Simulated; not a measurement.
`S[SiH2][SeH]` + `CCCCSC` → `CCC[SiH2]S` + `CSC[SeH]`  (formal exchange of groups at the Si–Se bond)

Calculated with an electronic-structure code (gas phase, PBE0-D4/def2-TZVP geometries, no zero-point term in ΔE). CCSD(T)/CBS is the MP2 limit (def2-TZVPP, def2-QZVPP) plus CCSD(T) − MP2 in def2-TZVPP, frozen cores. Functionals use def2-TZVPP. B3LYP here is the variant with VWN-RPA as its local correlation; programs differ in this. For Se outer-core shells are correlated without core-valence functions, which leaves a few kJ/mol of doubt a bond. Scalar relativity is left out up to krypton. One conformer a species, not always the lowest.

`S[SiH2][SeH]`:

```xyz
7

S    -0.568   -2.020    0.030
Si    0.048   -0.060   -0.525
Se   -0.787    1.431    0.985
H     0.014   -1.972    1.241
H     1.522    0.099   -0.562
H    -0.514    0.120   -1.885
H     0.285    2.401    0.715
```

`CCCCSC`:

```xyz
18

C    -0.169   -1.676    1.986
C     0.172   -1.340    0.545
C    -0.745   -0.282   -0.044
C    -0.414    0.097   -1.478
S     1.193    0.882   -1.730
C     0.902    2.473   -0.949
H    -0.082   -0.793    2.627
H    -1.193   -2.048    2.077
H     0.499   -2.442    2.387
H     1.207   -0.992    0.475
H     0.113   -2.246   -0.070
H    -1.781   -0.642   -0.019
H    -0.727    0.613    0.588
H    -0.384   -0.798   -2.108
H    -1.183    0.754   -1.895
H     1.798    3.074   -1.114
H     0.743    2.381    0.126
H     0.051    2.983   -1.405
```

`CCC[SiH2]S`:

```xyz
15

C    -1.544   -0.484   -1.526
C    -0.629   -0.515   -0.313
C     0.143    0.786   -0.117
Si    1.244    0.808    1.396
S     2.746   -0.722    1.356
H    -0.973   -0.302   -2.441
H    -2.080   -1.428   -1.648
H    -2.286    0.314   -1.437
H    -1.221   -0.731    0.584
H     0.080   -1.344   -0.416
H    -0.554    1.629   -0.023
H     0.762    0.996   -0.996
H     2.021    2.071    1.475
H     0.414    0.658    2.622
H     1.875   -1.736    1.484
```

`CSC[SeH]`:

```xyz
10

C     0.898   -1.139   -0.663
S     1.124    0.576   -0.190
C    -0.578    1.088   -0.013
Se   -1.625    0.229    1.410
H     0.411   -1.221   -1.636
H     1.890   -1.585   -0.723
H     0.312   -1.664    0.094
H    -0.566    2.162    0.163
H    -1.145    0.896   -0.926
H    -0.722    0.657    2.485
```

| level | ΔE (kcal/mol) | difference from CCSD(T)/CBS |
| --- | --- | --- |
| PBE-D4 | 16.0 | -1.1 |
| ωB97M-V | 16.8 | -0.3 |
| PBE0 | 17.4 | 0.3 |
| B3LYP | 16.3 | -0.8 |
| HF/def2-TZVPP | 18.8 | 1.7 |
| SCS-MP2/def2-TZVPP | 16.3 | -0.8 |
| CCSD/def2-TZVPP | 16.8 | -0.3 |
| HF/def2-QZVPP | 18.7 | 1.6 |
| MP2/def2-QZVPP | 16.8 | -0.3 |
| SCS-MP2/def2-QZVPP | 16.6 | -0.5 |
| CCSD(T)/CBS | 17.1 | 0 |

Largest T1 diagnostic among the species: 0.010.

From PBE to PBE0 (25 % exact exchange), in def2-TZVPP and without D4, ΔE moves by +1.2 kcal/mol. In def2-TZVPP, CCSD(T) changes the Hartree–Fock value by −2.4 kcal/mol (the triples alone add −0.4 kcal/mol) and MP2 changes it by −2.4 kcal/mol.

CCSD(T)/CBS has its own doubt, a few kJ/mol and more with outer-core shells, so smaller differences from it don't rank the levels.

Wall-clock times of runs on species here (7 to 18 atoms): PBE-D4/def2-TZVPP single point (4 runs), 2.5 to 3.5 s each on 2 to 4 threads, plus one NVIDIA H100 GPU for 2 of the runs; PBE0-D4/def2-TZVPP single point (4 runs), 2 to 3.7 s each on 2 to 4 threads, plus one NVIDIA H100 GPU for 2 of the runs; wB97M-V/def2-TZVPP single point (4 runs), 3.5 to 15 s each on 2 to 4 threads, plus one NVIDIA H100 GPU for 2 of the runs; MP2/def2-QZVPP single point (4 runs), 4.8 to 24 s each on 2 to 4 threads, plus one NVIDIA H100 GPU for 2 of the runs; CCSD(T)/def2-TZVPP single point (4 runs), 4.2 s to 2.6 min each on 2 to 4 threads, plus one NVIDIA H100 GPU for 2 of the runs; PBE0-D4/def2-TZVP vibrational analysis, 1.9 min on 2 threads. They ran on AMD EPYC 7R13 or Arm Neoverse V1. The hosts and some GPUs were shared, and the program was a development build.
